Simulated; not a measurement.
`BN([SiH3])[SiH2]F` + `NCS` → `BNCS` + `F[SiH2]N[SiH3]`  (ligand exchange at a B–N bond)

Isolated molecules relaxed with PBE0-D4/def2-TZVP; ΔE leaves out vibrations. CCSD(T)/CBS adds triple-zeta CCSD(T) − MP2 to the extrapolated MP2 energy (def2 sets, frozen cores). This one scheme is used for every species. DFT in def2-TZVPP. B3LYP here is the variant with VWN-RPA as its local correlation; programs differ in this. Each species was taken in one conformer, which may not be the lowest.

```json
{"level": "B3LYP", "ΔE (kJ/mol)": "-48.1"}
{"level": "HF/def2-TZVPP", "ΔE (kJ/mol)": "-39.4"}
{"level": "CCSD(T)/def2-TZVPP", "ΔE (kJ/mol)": "-39.9"}
{"level": "HF/CBS(def2)", "ΔE (kJ/mol)": "-38.8"}
```

Q: What does CCSD(T)/CBS give? (Estimate.)

A: The calculation gave: -38.9 kJ/mol. The listed levels differ from it by -9.2, -0.5, -1.0, 0.1 kJ/mol.

Largest T1 diagnostic among the species: 0.013.

The D4 term adds +4.2 kJ/mol with B3LYP and +2.1 kJ/mol with PBE0; it sums over pairs of atoms, weighted by their polarisabilities, and B3LYP, whose exchange is more repulsive, gets the larger term.

CCSD(T)/CBS has its own doubt, a few kJ/mol and more with outer-core shells, so smaller differences from it don't rank the levels.

Wall times of runs on species here (8 to 12 atoms): PBE0-D4/def2-TZVPP single point (4 runs), 1.8 to 4.1 s each on 2 to 4 threads; PBE0-D4/def2-TZVP vibrational analysis (3 runs), 46 s to 2.9 min each on 2 threads, plus one NVIDIA H100 GPU for one of the runs. They ran on various AMD EPYC, Arm Neoverse and Intel Xeon processors. The hosts and some GPUs were shared, and the program was a development build.
